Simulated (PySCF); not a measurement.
**Complete the spectrum of C5H10N2**

Compound: C5H10N2.
SMILES: `N[C@H]1CC=NCC1`

Method: PySCF, TDDFT B3LYP/def2-SVPD, vertical, gas phase, core orbitals frozen in the response. Isolated species at its GFN2-xTB geometry (one conformer only).

Lowest singlets, with some entries withheld (?).

```
state  E (eV)  f  main configurations (H = HOMO, L = LUMO)
   S1    4.87  ?                    H→L (84%), H-1→L (12%)
   S2    5.69  ?                    H-1→L (83%), H→L (13%)
   S3    6.12  ?                               H→L+1 (85%)
   S4    6.29  ?                H-1→L+1 (70%), H→L+2 (20%)
   S5    6.62  ?                  H→L+3 (50%), H→L+2 (32%)
   S6    6.67  ?   H→L+2 (44%), H→L+3 (38%), H-1→L+1 (13%)
   S7    6.83  ?                             H-1→L+2 (81%)
   S8    6.86  ?                H-1→L+3 (63%), H→L+4 (20%)
```

Q: Fill in the withheld entries.

A: 
- S1: f = 0.0036
- S2: f = 0.0067
- S3: f = 0.011
- S4: f = 0.020
- S5: f = 0.0042
- S6: f = 0.031
- S7: f = 0.011
- S8: f = 0.019

Q: Which level carries the most intensity, and what share of the listed sum of f?

A: S6, with f = 0.031 of 0.107, 29%.

Q: How far apart are S1 and S5, in eV and cm⁻¹?

A: 6.621 − 4.872 = 1.749 eV, or about 14110 cm⁻¹.

Q: What is the mean static polarisability from the same response equations?

A: 73.6 au (10.90 Å³), with principal values 59.7, 77.9 and 83.1 au.

On one thread of an x86-64 server, no GPU, shared host, this took 33 s of wall time.
